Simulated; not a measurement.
Reactions of C2H8BIn (`C[B](C)[InH2]`).

Calculated with an electronic-structure code (gas phase, PBE0-D4/def2-TZVP geometries, no zero-point term in ΔE). CCSD(T)/CBS is the MP2 limit (def2-TZVPP, def2-QZVPP) plus CCSD(T) − MP2 in def2-TZVPP, frozen cores. This one scheme is used for every species. DFT in def2-TZVPP. Elements past krypton have def2 core potentials. For In, Se outer-core shells are correlated without core-valence functions, which leaves a few kJ/mol of doubt a bond. Scalar relativity is left out up to krypton. Each species was taken in one conformer, which may not be the lowest. Close contacts that the SMILES don't draw, and that count in the energies: In···O 2.42 Å in `O[Si](O)(O)[O][InH2]`; In···O 2.43 Å in `OB(O)[O][InH2]`.

```csv
reaction,B2PLYP (kcal/mol)
`C[B](C)[InH2]` + `NB(F)S` → `CNB(F)S` + `C[BH][InH2]`,19.2
`C[B](C)[InH2]` + `CB[SiH2]N` → `C[BH][InH2]` + `CB(C)[SiH2]N`,0.8
`C[B](C)[InH2]` + NH₃ → `[NH2][InH2]` + `CBC`,-10.0
`C[B](C)[InH2]` + `O[SiH3]` → `[SiH3][O][InH2]` + `CBC`,-20.1
`C[B](C)[InH2]` + `C=[CH][AlH2]` → `C[B](C)[AlH2]` + `C=[CH][InH2]`,11.7
`C[B](C)[InH2]` + `B[SeH]` → `BB(C)C` + `[SeH][InH2]`,-8.2
`C[B](C)[InH2]` + `O[Si](O)(O)O[SiH2]F` → `O[Si](O)(O)[O][InH2]` + `CB(C)[SiH2]F`,13.2
`C[B](C)[InH2]` + `OB(O)O` → `OB(O)[O][InH2]` + `CBC`,-20.4
`C[B](C)[InH2]` + `CF` → `C[B]([InH2])CF` + CH₄,-4.4
`C[B](C)[InH2]` + `O=C(O)c1ccc(Cl)cc1` → `COC(=O)c1ccc(Cl)cc1` + `C[BH][InH2]`,21.0
```

**Question.** Give the CCSD(T)/CBS values in the same order. (Estimate.)

**Answer.** The calculation gave: 19.8, 0.9, -8.7, -19.2, 11.4, -7.2, 11.0, -21.0, -4.1, 21.9 kcal/mol.

Largest T1 diagnostic: 0.016, for `[NH2][InH2]`.

Wall times of runs on species here (4 to 18 atoms): PBE0-D4/def2-TZVPP single point (27 runs), 0.25 to 20 s each on 2 to 4 threads, plus one NVIDIA H100 GPU for 3 of the runs; PBE0-D4/def2-TZVP vibrational analysis (22 runs), 1.7 s to 3.8 min each on 2 to 4 threads, plus one NVIDIA H100 GPU for one of the runs. They ran on various AMD EPYC, Arm Neoverse and Intel Xeon processors (where recorded). Some hosts and some GPUs were shared, so the times are rough. The program was a development build.
